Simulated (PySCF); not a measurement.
PySCF input:

```python
from pyscf import gto, scf, dft

mol = gto.M(
    atom='''
    Cl   -0.00000000   -0.00000000   -1.35530721
    Cl    0.00000000    0.00000000    1.35530721
    ''',
    basis='def2-tzvpd',
    charge=-1,
    spin=1,
    symmetry='D2h',
    verbose=4,
)

mf = dft.UKS(mol, xc='m062x').density_fit(auxbasis='def2-universal-jkfit')
mf.grids.level = 4
mf.conv_tol = 1e-9
mf.max_cycle = 100
mf.max_memory = 1500
mf.kernel()
if not mf.converged:
    mf = mf.newton()
    mf.kernel(mf.make_rdm1())
mf.analyze()
```

### Question
Which total energy does the run end on?

### Answer
-920.45265 Eh (M06-2X/def2-TZVPD).
